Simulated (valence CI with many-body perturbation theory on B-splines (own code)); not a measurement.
# Which ion has this spectrum?

A relativistic CI+MBPT calculation for an atom or ion with 13 electrons gives these levels (eV):

```
  J  Parity       E     g
1/2     odd     0.0  0.64
1/2    even   233.5  2.03
3/2     odd   944.5  1.31
3/2    even  1136.9  1.60
5/2    even  1161.1  1.32
3/2    even  1183.8  0.97
1/2    even  1200.2  1.29
3/2    even  1249.4  0.83
3/2     odd  1403.2  0.70
3/2     odd  1423.7  1.07
5/2     odd  1430.7  1.00
5/2    even  1435.9  1.18
1/2     odd  1466.5  0.41
3/2     odd  1480.5  1.26
```

The energies are calculated, and their last digits are not significant.

Q: Which is it?
A. Th77+
B. U79+
C. Ac76+
D. Pa78+

A: A. Th77+, ground level (3s^2 3p1/2) J=1/2.

Timing: a run of the calculation behind this took 54 s of wall time on one thread of Arm Neoverse V2. The host was shared with other jobs, which can slow a run.
